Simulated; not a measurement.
Molecular dynamics of F2GeH4

Input file:

```yaml
crystal:
  periodic: [false, false, false]
  atoms:
    - { symbol: Ge, position_ang: [-0.267161, 0.002681, -0.100086] }
    - { symbol: H, position_ang: [0.039241, -0.026962, 1.707456] }
    - { symbol: F, position_ang: [1.511204, 0.013223, -0.092585] }
    - { symbol: H, position_ang: [-0.580113, 1.366082, -0.74132] }
    - { symbol: H, position_ang: [-0.577514, -1.371185, -0.71919] }
    - { symbol: F, position_ang: [-1.984763, 0.024077, 0.967638] }
    - { symbol: H, position_ang: [-0.904593, -0.007918, 1.667988] }
basis:
  gaussian: { orbitals: def2-SVP }
hamiltonian:
  xc: pbe
md:
  timestep: 0.5
  n_steps: 200
  ensemble: nve
  temperature: 100.0
  initial_velocities: maxwell_boltzmann
  seed: 8879
```

Launched with:

```bash
$ dft run input.yaml --threads 1 --pin off --max-ram 2048MiB --backend cpu --events-out ev --progress --plain --runs-dir out
```

It starts at the highest image of a converged band, a first-order saddle point between two minima.

Output, in part (one step line in 3, the closing report, with atoms numbered from 0):

```
md step     0: t =     0.00 fs  T =   100.0 K  F+E_penalty+E_count = -61990.99708106 eV  E_kin = 0.064630 eV  conserved = -61990.93245106 eV  (23 SCF iters)
md step     3: t =     1.50 fs  T =    86.0 K  F+E_penalty+E_count = -61990.98793431 eV  E_kin = 0.055571 eV  conserved = -61990.93236370 eV  (28 SCF iters)
md step     6: t =     3.00 fs  T =    62.4 K  F+E_penalty+E_count = -61990.97254793 eV  E_kin = 0.040337 eV  conserved = -61990.93221124 eV  (28 SCF iters)
md step     9: t =     4.50 fs  T =    57.6 K  F+E_penalty+E_count = -61990.96950074 eV  E_kin = 0.037256 eV  conserved = -61990.93224502 eV  (29 SCF iters)
md step    12: t =     6.00 fs  T =    66.7 K  F+E_penalty+E_count = -61990.97543031 eV  E_kin = 0.043076 eV  conserved = -61990.93235418 eV  (29 SCF iters)
md step    15: t =     7.50 fs  T =    68.3 K  F+E_penalty+E_count = -61990.97646293 eV  E_kin = 0.044122 eV  conserved = -61990.93234138 eV  (30 SCF iters)
md step    18: t =     9.00 fs  T =    62.5 K  F+E_penalty+E_count = -61990.97265326 eV  E_kin = 0.040410 eV  conserved = -61990.93224327 eV  (30 SCF iters)
md step    21: t =    10.50 fs  T =    67.8 K  F+E_penalty+E_count = -61990.97598049 eV  E_kin = 0.043819 eV  conserved = -61990.93216148 eV  (30 SCF iters)
md step    24: t =    12.00 fs  T =   100.9 K  F+E_penalty+E_count = -61990.99734606 eV  E_kin = 0.065197 eV  conserved = -61990.93214943 eV  (30 SCF iters)
md step    27: t =    13.50 fs  T =   164.7 K  F+E_penalty+E_count = -61991.03868658 eV  E_kin = 0.106465 eV  conserved = -61990.93222116 eV  (30 SCF iters)
md step    30: t =    15.00 fs  T =   245.5 K  F+E_penalty+E_count = -61991.09107744 eV  E_kin = 0.158696 eV  conserved = -61990.93238101 eV  (29 SCF iters)
md step    33: t =    16.50 fs  T =   314.7 K  F+E_penalty+E_count = -61991.13592804 eV  E_kin = 0.203359 eV  conserved = -61990.93256858 eV  (25 SCF iters)
md step    36: t =    18.00 fs  T =   348.6 K  F+E_penalty+E_count = -61991.15777627 eV  E_kin = 0.225316 eV  conserved = -61990.93246008 eV  (30 SCF iters)
md step    39: t =    19.50 fs  T =   382.9 K  F+E_penalty+E_count = -61991.17963301 eV  E_kin = 0.247466 eV  conserved = -61990.93216672 eV  (29 SCF iters)
md step    42: t =    21.00 fs  T =   468.2 K  F+E_penalty+E_count = -61991.23506470 eV  E_kin = 0.302618 eV  conserved = -61990.93244622 eV  (27 SCF iters)
md step    45: t =    22.50 fs  T =   563.1 K  F+E_penalty+E_count = -61991.29646221 eV  E_kin = 0.363949 eV  conserved = -61990.93251305 eV  (28 SCF iters)
md step    48: t =    24.00 fs  T =   650.2 K  F+E_penalty+E_count = -61991.35254881 eV  E_kin = 0.420197 eV  conserved = -61990.93235212 eV  (29 SCF iters)
md step    51: t =    25.50 fs  T =   752.2 K  F+E_penalty+E_count = -61991.41867947 eV  E_kin = 0.486170 eV  conserved = -61990.93250913 eV  (25 SCF iters)
md step    54: t =    27.00 fs  T =   835.4 K  F+E_penalty+E_count = -61991.47279098 eV  E_kin = 0.539946 eV  conserved = -61990.93284482 eV  (29 SCF iters)
md step    57: t =    28.50 fs  T =   847.8 K  F+E_penalty+E_count = -61991.48033747 eV  E_kin = 0.547914 eV  conserved = -61990.93242304 eV  (28 SCF iters)
md step    60: t =    30.00 fs  T =   871.1 K  F+E_penalty+E_count = -61991.49503991 eV  E_kin = 0.562973 eV  conserved = -61990.93206716 eV  (28 SCF iters)
md step    63: t =    31.50 fs  T =   961.5 K  F+E_penalty+E_count = -61991.55402330 eV  E_kin = 0.621405 eV  conserved = -61990.93261839 eV  (28 SCF iters)
md step    66: t =    33.00 fs  T =  1038.9 K  F+E_penalty+E_count = -61991.60378240 eV  E_kin = 0.671458 eV  conserved = -61990.93232396 eV  (29 SCF iters)
md step    69: t =    34.50 fs  T =  1138.9 K  F+E_penalty+E_count = -61991.66837275 eV  E_kin = 0.736096 eV  conserved = -61990.93227645 eV  (25 SCF iters)
md step    72: t =    36.00 fs  T =  1262.2 K  F+E_penalty+E_count = -61991.74875172 eV  E_kin = 0.815762 eV  conserved = -61990.93298981 eV  (28 SCF iters)
md step    75: t =    37.50 fs  T =  1297.8 K  F+E_penalty+E_count = -61991.77141790 eV  E_kin = 0.838789 eV  conserved = -61990.93262911 eV  (27 SCF iters)
md step    78: t =    39.00 fs  T =  1323.0 K  F+E_penalty+E_count = -61991.78703234 eV  E_kin = 0.855039 eV  conserved = -61990.93199368 eV  (27 SCF iters)
md step    81: t =    40.50 fs  T =  1433.0 K  F+E_penalty+E_count = -61991.85895022 eV  E_kin = 0.926128 eV  conserved = -61990.93282257 eV  (27 SCF iters)
md step    84: t =    42.00 fs  T =  1505.7 K  F+E_penalty+E_count = -61991.90569620 eV  E_kin = 0.973142 eV  conserved = -61990.93255410 eV  (27 SCF iters)
md step    87: t =    43.50 fs  T =  1560.4 K  F+E_penalty+E_count = -61991.94100363 eV  E_kin = 1.008485 eV  conserved = -61990.93251815 eV  (27 SCF iters)
md step    90: t =    45.00 fs  T =  1596.3 K  F+E_penalty+E_count = -61991.96465353 eV  E_kin = 1.031685 eV  conserved = -61990.93296869 eV  (27 SCF iters)
md step    93: t =    46.50 fs  T =  1554.0 K  F+E_penalty+E_count = -61991.93658142 eV  E_kin = 1.004344 eV  conserved = -61990.93223727 eV  (25 SCF iters)
md step    96: t =    48.00 fs  T =  1554.7 K  F+E_penalty+E_count = -61991.93703896 eV  E_kin = 1.004810 eV  conserved = -61990.93222858 eV  (25 SCF iters)
md step    99: t =    49.50 fs  T =  1604.3 K  F+E_penalty+E_count = -61991.96964663 eV  E_kin = 1.036847 eV  conserved = -61990.93279940 eV  (25 SCF iters)
md step   102: t =    51.00 fs  T =  1608.5 K  F+E_penalty+E_count = -61991.97189793 eV  E_kin = 1.039566 eV  conserved = -61990.93233190 eV  (25 SCF iters)
md step   105: t =    52.50 fs  T =  1627.3 K  F+E_penalty+E_count = -61991.98432972 eV  E_kin = 1.051720 eV  conserved = -61990.93260982 eV  (24 SCF iters)
md step   108: t =    54.00 fs  T =  1615.6 K  F+E_penalty+E_count = -61991.97711413 eV  E_kin = 1.044148 eV  conserved = -61990.93296590 eV  (25 SCF iters)
md step   111: t =    55.50 fs  T =  1544.2 K  F+E_penalty+E_count = -61991.92982207 eV  E_kin = 0.997993 eV  conserved = -61990.93182859 eV  (25 SCF iters)
md step   114: t =    57.00 fs  T =  1583.2 K  F+E_penalty+E_count = -61991.95569424 eV  E_kin = 1.023190 eV  conserved = -61990.93250377 eV  (25 SCF iters)
md step   117: t =    58.50 fs  T =  1641.9 K  F+E_penalty+E_count = -61991.99400327 eV  E_kin = 1.061147 eV  conserved = -61990.93285581 eV  (25 SCF iters)
md step   120: t =    60.00 fs  T =  1640.0 K  F+E_penalty+E_count = -61991.99227648 eV  E_kin = 1.059927 eV  conserved = -61990.93234982 eV  (25 SCF iters)
md step   123: t =    61.50 fs  T =  1647.7 K  F+E_penalty+E_count = -61991.99762365 eV  E_kin = 1.064923 eV  conserved = -61990.93270078 eV  (25 SCF iters)
md step   126: t =    63.00 fs  T =  1612.9 K  F+E_penalty+E_count = -61991.97507317 eV  E_kin = 1.042412 eV  conserved = -61990.93266166 eV  (25 SCF iters)
md step   129: t =    64.50 fs  T =  1565.6 K  F+E_penalty+E_count = -61991.94373829 eV  E_kin = 1.011857 eV  conserved = -61990.93188080 eV  (25 SCF iters)
md step   132: t =    66.00 fs  T =  1610.1 K  F+E_penalty+E_count = -61991.97347351 eV  E_kin = 1.040624 eV  conserved = -61990.93284977 eV  (25 SCF iters)
md step   135: t =    67.50 fs  T =  1609.3 K  F+E_penalty+E_count = -61991.97268907 eV  E_kin = 1.040076 eV  conserved = -61990.93261274 eV  (25 SCF iters)
md step   138: t =    69.00 fs  T =  1575.0 K  F+E_penalty+E_count = -61991.95037482 eV  E_kin = 1.017918 eV  conserved = -61990.93245658 eV  (25 SCF iters)
md step   141: t =    70.50 fs  T =  1534.4 K  F+E_penalty+E_count = -61991.92458580 eV  E_kin = 0.991681 eV  conserved = -61990.93290493 eV  (25 SCF iters)
md step   144: t =    72.00 fs  T =  1439.3 K  F+E_penalty+E_count = -61991.86229066 eV  E_kin = 0.930226 eV  conserved = -61990.93206496 eV  (25 SCF iters)
md step   147: t =    73.50 fs  T =  1431.7 K  F+E_penalty+E_count = -61991.85747338 eV  E_kin = 0.925298 eV  conserved = -61990.93217507 eV  (26 SCF iters)
md step   150: t =    75.00 fs  T =  1488.9 K  F+E_penalty+E_count = -61991.89538248 eV  E_kin = 0.962292 eV  conserved = -61990.93309065 eV  (26 SCF iters)
md step   153: t =    76.50 fs  T =  1457.0 K  F+E_penalty+E_count = -61991.87402396 eV  E_kin = 0.941653 eV  conserved = -61990.93237046 eV  (25 SCF iters)
md step   156: t =    78.00 fs  T =  1433.1 K  F+E_penalty+E_count = -61991.85858751 eV  E_kin = 0.926215 eV  conserved = -61990.93237266 eV  (26 SCF iters)
md step   159: t =    79.50 fs  T =  1422.8 K  F+E_penalty+E_count = -61991.85228631 eV  E_kin = 0.919553 eV  conserved = -61990.93273321 eV  (25 SCF iters)
md step   162: t =    81.00 fs  T =  1394.7 K  F+E_penalty+E_count = -61991.83325732 eV  E_kin = 0.901398 eV  conserved = -61990.93185893 eV  (24 SCF iters)
md step   165: t =    82.50 fs  T =  1463.3 K  F+E_penalty+E_count = -61991.87850057 eV  E_kin = 0.945734 eV  conserved = -61990.93276642 eV  (24 SCF iters)
md step   168: t =    84.00 fs  T =  1498.4 K  F+E_penalty+E_count = -61991.90131162 eV  E_kin = 0.968415 eV  conserved = -61990.93289696 eV  (25 SCF iters)
md step   171: t =    85.50 fs  T =  1455.7 K  F+E_penalty+E_count = -61991.87321603 eV  E_kin = 0.940842 eV  conserved = -61990.93237408 eV  (25 SCF iters)
md step   174: t =    87.00 fs  T =  1422.8 K  F+E_penalty+E_count = -61991.85220450 eV  E_kin = 0.919553 eV  conserved = -61990.93265135 eV  (26 SCF iters)
md step   177: t =    88.50 fs  T =  1371.5 K  F+E_penalty+E_count = -61991.81876992 eV  E_kin = 0.886407 eV  conserved = -61990.93236329 eV  (25 SCF iters)
md step   180: t =    90.00 fs  T =  1363.7 K  F+E_penalty+E_count = -61991.81349508 eV  E_kin = 0.881385 eV  conserved = -61990.93211039 eV  (26 SCF iters)
md step   183: t =    91.50 fs  T =  1414.3 K  F+E_penalty+E_count = -61991.84725301 eV  E_kin = 0.914062 eV  conserved = -61990.93319055 eV  (26 SCF iters)
md step   186: t =    93.00 fs  T =  1359.9 K  F+E_penalty+E_count = -61991.81138157 eV  E_kin = 0.878933 eV  conserved = -61990.93244869 eV  (26 SCF iters)
md step   189: t =    94.50 fs  T =  1302.2 K  F+E_penalty+E_count = -61991.77378065 eV  E_kin = 0.841641 eV  conserved = -61990.93214012 eV  (25 SCF iters)
md step   192: t =    96.00 fs  T =  1299.9 K  F+E_penalty+E_count = -61991.77278617 eV  E_kin = 0.840094 eV  conserved = -61990.93269204 eV  (24 SCF iters)
md step   195: t =    97.50 fs  T =  1284.4 K  F+E_penalty+E_count = -61991.76211143 eV  E_kin = 0.830112 eV  conserved = -61990.93199970 eV  (25 SCF iters)
md step   198: t =    99.00 fs  T =  1348.6 K  F+E_penalty+E_count = -61991.80416058 eV  E_kin = 0.871620 eV  conserved = -61990.93254033 eV  (25 SCF iters)
md step   200: t =   100.00 fs  T =  1401.7 K  F+E_penalty+E_count = -61991.83908988 eV  E_kin = 0.905947 eV  conserved = -61990.93314329 eV  (24 SCF iters)
Total energy: -61991.83912173 eV, -2278.1580681458 hartree
Atom 0 at     0.174741     0.016880    -0.049107 Å, force     0.480255     0.019338     0.592884 eV/Å
Atom 1 at     0.480266     0.066336     1.499785 Å, force    -0.102227     0.127607    -0.372004 eV/Å
Atom 2 at     1.755781    -0.022768    -0.846931 Å, force    -0.216499    -0.026268     0.057369 eV/Å
Atom 3 at    -0.502361     1.317365    -0.552794 Å, force    -0.110752    -0.172315    -0.012341 eV/Å
Atom 4 at    -0.505016    -1.341498    -0.316549 Å, force    -0.153268     0.043587    -0.246512 eV/Å
Atom 5 at    -3.816847    -0.015283     1.475818 Å, force     0.141019     0.009772    -0.037350 eV/Å
Atom 6 at    -3.415769     0.314881     2.250893 Å, force    -0.038529    -0.001721     0.017954 eV/Å
Dipole moment:    -0.262702     0.142747     0.448981 e Å
```

The run went to its last step. The conserved energy stayed within 0.11 meV per atom of its start (net change -0.099 meV per atom), so the integration is sound. The kinetic energy rose, since the run started high on the potential surface and went downhill. It ends in pieces (FGeH3 + FH), so much of that is their flight and rotation, not heat. A run of 0.1 ps of so small a system gives no equilibrium averages. The orbitals stay closed-shell, which can raise the energy where a bond breaks towards radicals; this wasn't checked here.

Between its relaxed ends the band would form Ge1–F6, H2–H7 and break Ge1–H2, F6–H7. These pairs go: Ge1–F6 2.02 → 4.27 Å, H2–H7 0.94 → 3.98 Å, Ge1–H2 1.83 → 1.58 Å, F6–H7 1.29 → 0.93 Å. In the last frame they stand as before the step (other bonds may differ from the relaxed reactants and products). Also parted: Ge1–H7 1.88 → 4.27 Å. It ends as FGeH3 + FH. Pairs count as bonded within 1.25 times the sum of covalent radii (0.12 Å more for H–H).

Last frame:

```xyz
7
Properties=species:S:1:pos:R:3
Ge 0.175 0.017 -0.049
H 0.480 0.066 1.500
F 1.756 -0.023 -0.847
H -0.502 1.317 -0.553
H -0.505 -1.341 -0.317
F -3.817 -0.015 1.476
H -3.416 0.315 2.251
```

The run took 5.8 min on 1 thread of Arm Neoverse V1 (shared host), peak memory 0.16 GiB.
